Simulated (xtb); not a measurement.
The xtb input:
```
$ xtb mol.xyz --gfn 0 --chrg 1 --hess --json

# file mol.xyz
4

F     -0.02102198     1.09099780    -0.29497178
O      0.15918872     0.00284033     0.49466221
F     -0.05000597    -1.09574117    -0.27308818
H     -0.63425824     0.01996772     1.15524200
```

**Question.** What does this run give for the partial charges in atom order, zero-point energy?

**Answer.** 
The partial charges in atom order is F1 0.00, O2 0.61, F3 0.00, H4 0.39. The zero-point energy comes out as 9.0 kcal/mol. It is only a rough value: the geometry isn't relaxed with GFN0-xTB (the gradient norm is 0.039 hartree/bohr), and one mode is imaginary (158i cm⁻¹), so the sum holds only the five real modes.
